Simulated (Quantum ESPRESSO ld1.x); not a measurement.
Task: The table gives one normalised radial function P(r) = r R(r) of Am92+ in [He] 2s1 (r in bohr). All-electron calculation, scalar-relativistic Kohn-Sham, LDA (Slater exchange, VWN5 correlation), spin-polarised, spherical densities, point nucleus; open shells are filled with parallel spins first. Program: ld1.x of Quantum ESPRESSO 7.5.

| r | P |
|---|---|
| 0.001214 | 3.7529 |
| 0.001336 | 3.9754 |
| 0.001459 | 4.1867 |
| 0.001606 | 4.4245 |
| 0.001768 | 4.6693 |
| 0.001931 | 4.8990 |
| 0.002125 | 5.1541 |
| 0.002321 | 5.3908 |
| 0.002555 | 5.6505 |
| 0.002812 | 5.9096 |
| 0.003071 | 6.1442 |
| 0.00338 | 6.3944 |
| 0.003691 | 6.6156 |
| 0.004063 | 6.8445 |
| 0.004472 | 7.0563 |
| 0.004884 | 7.2314 |
| 0.005376 | 7.3973 |
| 0.00587 | 7.5217 |
| 0.006462 | 7.6224 |
| 0.007056 | 7.6779 |
| 0.007767 | 7.6935 |
| 0.00855 | 7.6573 |
| 0.009336 | 7.5747 |
| 0.01028 | 7.4276 |
| 0.01122 | 7.2383 |
| 0.01235 | 6.9718 |
| 0.0136 | 6.6434 |
| 0.01485 | 6.2906 |
| 0.01634 | 5.8540 |
| 0.01785 | 5.4129 |
| 0.01965 | 4.8960 |
| 0.02145 | 4.3995 |
| 0.02361 | 3.8457 |
| 0.02599 | 3.2935 |
| 0.02839 | 2.8014 |
| 0.03125 | 2.2931 |
| 0.03412 | 1.8639 |
| 0.03756 | 1.4450 |
| 0.04134 | 1.0844 |
| 0.04514 | 0.8077 |
| 0.04969 | 0.5641 |
| 0.05426 | 0.3909 |
| 0.05973 | 0.2504 |
| 0.06575 | 0.1523 |
| 0.0718 | 0.0918 |
| 0.07903 | 0.0498 |
| 0.0863 | 0.0268 |
| 0.095 | 0.0127 |
| 0.1037 | 0.0059 |
| 0.1142 | 0.0024 |
| 0.1257 | 0.0009 |
| 0.1373 | 0.0003 |
| 0.1511 | 0.0001 |
| 0.165 | 0.0000 |
| 0.1816 | 0.0000 |

Which n and l does it have? It may be an empty orbital.

Result: n = 1, l = 0: the number of nodes gives n - l - 1 = 0, the rise at small r (about r^(l+1)) gives l, and the extent must fit the shell. The curve is that of 1s up; the table hardly tells the two spins or the two j apart. 1s up: eigenvalue -139219 eV, 0 radial nodes, <r> = 0.0129 bohr, 90 % of the charge inside 0.0240 bohr.

Timing: the calculation behind this took 0.68 s of wall time on one thread (processor not recorded).
